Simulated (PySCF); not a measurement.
Molecule: SMILES Clc1cc(Br)n[se]1, C3HBrClNSe.

Bonds (- single, = double, # triple, : aromatic): Cl1-C2, C2:C3, C3:C4, C4-Br5, C4:N6, N6:Se7, Se7:C2. C3 carries H8.

Frames of a GFN2-xTB Langevin trajectory at 300 K; GIAO PBE0/pcSseg-1 shieldings in PySCF 2.14.0 with density-fitted response routines, gas phase, non-relativistic; equivalent atoms averaged within each frame.

Referencing at the same level of theory: HCl for 35Cl (949.78 ppm); 13C (186.93 ppm) and 1H (31.72 ppm) against TMS; 79Br (2622.05 ppm) vs HBr; 15N (267.73 ppm) vs NH3; 77Se (1758.31 ppm) vs Me2Se. The references are static minima.

Q: How do the shifts (ppm) fluctuate along the trajectory?

A: 
```tsv
time (fs)	Cl1	C2	C4	C3	Br5	N6	Se7	H8
250	265	188.4	169.6	131.3	785	388.8	1188	6.89
425	250	188.6	159.0	124.0	984	375.5	1277	6.85
625	240	170.4	161.6	131.7	790	362.3	1048	7.14
800	226	184.3	157.3	135.2	790	333.9	1046	7.35
1000	272	189.9	160.8	124.3	865	375.3	1195	7.27
mean of frames	251	184.3	161.7	129.3	843	367.2	1151	7.10
standard deviation	19	8.1	4.7	5.0	86	20.8	101	0.22
```

5 frames give an uncertainty of the mean of about the standard deviation over 2.2 at best, since frames this close in time may not be independent; classical motion lacks zero-point vibration, and the reference would need the same averaging.

Time and hardware: 5 timed runs behind this (PBE0/pcSseg-1 NMR shielding; inputs of 8 atoms) took 37 to 40 s of wall time each (median 39 s), on one thread of Arm Neoverse N1. The hosts were shared with other jobs, which can slow a run.
